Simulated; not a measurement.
Two structures, one formula

Two isomers of CH3OSi2 (charge +1), singlet, relaxed at PBE0-D4/def2-TZVP (vibrations not checked).

A:

```
7
angstrom
O -1.9607 -1.4568 0.1913
Si -0.6002 -0.8538 0.0676
C 0.9401 -0.0746 -0.0491
Si 1.1731 1.6075 0.3078
H 1.7687 -0.7084 -0.3658
H 0.0247 2.4259 0.7289
H 2.5103 2.2065 0.1863
```

B:

```xyz
7
angstrom
C -0.3972 0.4218 -0.1921
Si 1.2416 0.8658 0.3193
Si 0.4615 -1.0928 0.0217
O 0.1837 -2.6406 -0.1107
H -1.3417 0.8799 -0.4648
H 0.7938 -3.3683 0.0520
H 2.0775 2.0529 0.6097
```

Computed with an electronic-structure code (basis: def2-TZVPP); correlated methods freeze the cores. B3LYP uses VWN-RPA correlation.

Task: Which structure is lower at CCSD(T), and by how much? (An estimate is asked for; the value comes from the calculation.)

Result: Computed: B, by 0.831 eV (electronic energy, against the other). By their contacts, A is CH₃OSi₂ ([O][Si][CH][SiH2]), total charge +1 and B is CH₃OSi₂ ([OH][Si]1[CH][SiH]1), total charge +1.

All methods give the same order:

```tsv
method	E(B) − E(A) (eV)
PBE-D4	-0.865
r2SCAN-D4	-0.935
PBE0-D4	-1.044
B3LYP-D4	-0.753
wB97M-V	-0.856
HF	-0.951
MP2	-0.729
CCSD	-0.865
CCSD(T)	-0.831
```

T1 diagnostic: at most 0.023.

Labels in which every atom is bracketed show which atoms are joined, not bond orders.

Cost: 12 timed runs behind this (inputs of 7 atoms) took 1.6 to 41 s of wall time each (median 3.3 s), on 2 threads of Arm Neoverse V1 or Arm Neoverse V2. Of these: PBE-D4/def2-TZVPP (2 runs), 1.6 to 2 s each; CCSD(T)/def2-TZVPP (2 runs), 32 to 41 s each. The times give a sense of scale, and aren't a controlled comparison. The hosts were shared with other jobs. The program was a development build.
